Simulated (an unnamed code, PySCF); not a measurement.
Gas-phase reaction (SMILES): C[Si](C)(C)Cl [chloro(trimethyl)silane] + Cl (HCl) → C[Si](C)(Cl)Cl [dichloro(dimethyl)silane] + C (CH4); hydrogen chloride cleaves one Si-C bond, a model of a ligand-exchange step.

Each molecule is optimised on its own at B3LYP-D3(BJ)/def2-TZVP (unnamed code). Cores are frozen in the correlated levels unless marked. No spin-orbit coupling. Non-relativistic. CBS marks a two-point X^-3 extrapolation of the correlation energy; Hartree-Fock from the larger set. The bracket is a focal-point correction in the basis named. Thermal terms are rigid-rotor harmonic-oscillator values from B3LYP-D3(BJ) frequencies (unnamed code or PySCF) at 298.15 K and 1 atm. 1 Eh = 627.5095 kcal/mol.

```tsv
species	E, RI-MP2/CBS(cc-pV(T+d)Z,cc-pV(Q+d)Z)+[CCSD(T)-MP2]/cc-pV(T+d)Z (unnamed code) (Eh)	E, PBE/def2-TZVPD (unnamed code) (Eh)	H - E (Eh)
C[Si](C)(C)Cl	-868.52910	-869.07653	0.12176
Cl (HCl)	-460.37804	-460.62833	0.01000
C[Si](C)(Cl)Cl	-1288.48667	-1289.28218	0.08624
C (CH4)	-40.46125	-40.46301	0.04840
```

Problem. Work out ΔE and ΔH at 298.15 K at the first level, then ΔH at the second.

Solution. 
1. ΔE = [(-1288.48667) + (-40.46125)] - [(-868.52910) + (-460.37804)] = -0.04078 Eh = -25.6 kcal/mol at RI-MP2/CBS(cc-pV(T+d)Z,cc-pV(Q+d)Z)+[CCSD(T)-MP2]/cc-pV(T+d)Z.
2. The terms H - E add up to 0.00288 Eh, so ΔH = (-0.04078 + (0.00288))×627.5095 = -23.8 kcal/mol.
3. At PBE/def2-TZVPD the same steps give ΔE = -25.3 and ΔH = -23.5 kcal/mol, a shift of +0.3 from the first level.
4. These values are not checked against measurement here, since the tables used lack a sound gas-phase enthalpy of formation for at least one species.
